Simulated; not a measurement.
Rf V, configuration [Rn] 5f13.5 6d0.5 (fractional occupations, a model configuration). Calculated with a radial shooting solver on a logarithmic mesh with Libxc functionals: scalar-relativistic Kohn-Sham, PBE, spin-unpolarised, spherical densities, point nucleus.

Normalised radial functions P(r) = r R(r), r in bohr:

```
   r/bohr * 5p, o 5d, + 7p (the largest magnitude, 1.57, reaches the edge; | marks zero, & curves that meet)
  0.00275                             &*
 0.003756                             &*
 0.005132                             & *
 0.007067                             o+ *
 0.009655                             o+  *
   0.0133                             |&    *
  0.01816                             |&      *
  0.02481                             |+ o    *
  0.03417                             |+   o *
  0.04669                             + *     o
  0.06429                       *    +|         o
  0.08783                  *        + |        o
     0.12                      *     +|  o
   0.1652                     o       |+     *
   0.2258               o             |  +            *
   0.3109                      o      +    *
   0.4247            *             +  |           o
   0.5802  *                       +  |                       o
   0.7991           *                 |  +                 o
    1.092                       *     |     +   o
    1.503                            *|  &
    2.054                       +     &
    2.806                 +           &
    3.864                    +        &
    5.279                         +   &
    7.269                            +&
    9.931                             &
```

5p: eigenvalue -378.81 eV, 3 radial nodes at r = 0.0506, 0.144, 0.336 bohr, <r> = 0.600 bohr, 90 % of the charge inside 0.850 bohr. 5d: eigenvalue -211.72 eV, 2 radial nodes at r = 0.132, 0.351 bohr, <r> = 0.687 bohr, 90 % of the charge inside 0.995 bohr. 7p (empty): eigenvalue -26.649 eV, 5 radial nodes at r = 0.0503, 0.142, 0.320, 0.689, 1.66 bohr, <r> = 3.20 bohr, 90 % of the charge inside 4.48 bohr.

Run time: the calculation behind this took 0.29 s of wall time on one thread (processor not recorded).
